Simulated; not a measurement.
Species: Fr X. Configuration: [Xe] 4f14 5d10. Calculated with a radial shooting solver on a logarithmic mesh with Libxc functionals: Dirac Kohn-Sham, relativistic LDA (MacDonald-Vosko exchange, VWN5 correlation), spin-unpolarised, spherical densities, finite nucleus; Fermi nuclear charge, rms radius 5.6951 fm.

X-ray form factor f0, the Fourier transform of the density (f0(0) = 78):

sin(theta)/lambda (1/angstrom),f0 (electrons)
0.05,77.571
0.1,76.317
0.15,74.329
0.2,71.746
0.25,68.731
0.3,65.457
0.4,58.732
0.5,52.488
0.6,47.130
0.8,38.944
1,32.885
1.25,26.829
1.5,22.099
2,16.351

The calculation behind this took 0.15 s of wall time on one thread (processor not recorded).
